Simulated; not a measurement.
Neutral gadolinium, 64 electrons, occupied as [Xe] 4f7 5d1 6s2.

All-electron calculation, scalar-relativistic Kohn-Sham, BLYP, spin-polarised, spherical densities, point nucleus; open shells are filled with parallel spins first (spin-orbit coupling, left out, can overturn this in heavy ions). Program: a radial shooting solver on a logarithmic mesh with Libxc functionals.

Energy parts (eV):
part                      energy
total                 -306734.74
kinetic                329413.37
electron-nucleus      -748287.01
Hartree                118934.76
exchange-correlation    -6795.86

Orbitals (lengths in bohr, moments of r in powers of bohr):
orbital  occ.  eigenvalue (eV)   <1/r>
1s up       1        -50109.63   71.67
1s down     1        -50109.63   71.67
2s up       1        -8272.641   16.62
2s down     1        -8272.561   16.62
2p up       3        -7361.560   15.52
2p down     3        -7361.501   15.52
3s up       1        -1833.781   6.096
3s down     1        -1831.182   6.103
3p up       3        -1551.606   5.731
3p down     3        -1549.020   5.737
3d up       5        -1178.886   5.438
3d down     5        -1176.885   5.444
4s up       1        -370.8239   2.571
4s down     1        -364.6686   2.570
4p up       3        -277.8167   2.363
4p down     3        -271.7308   2.362
4d up       5        -149.2116   2.083
4d down     5        -143.2373   2.079
4f up       7         -10.1275   1.533
4f down     0          -4.8551   1.484
5s up       1         -50.5883   1.002
5s down     1         -47.3805  0.9840
5p up       3         -27.8614  0.8442
5p down     3         -25.3730  0.8232
5d up       1          -2.7354  0.4856
5d down     0          -1.7476  0.4376
6s up       1          -4.1555  0.3215
6s down     1          -3.6807  0.3067

The highest occupied level is 5d up at -2.735 eV. The configuration is held as typed, so some empty levels lie below it. The density falls to 0.001 e/bohr^3 at r = 5.22 bohr.

The run behind this took 0.29 s of wall time on one thread (processor not recorded).
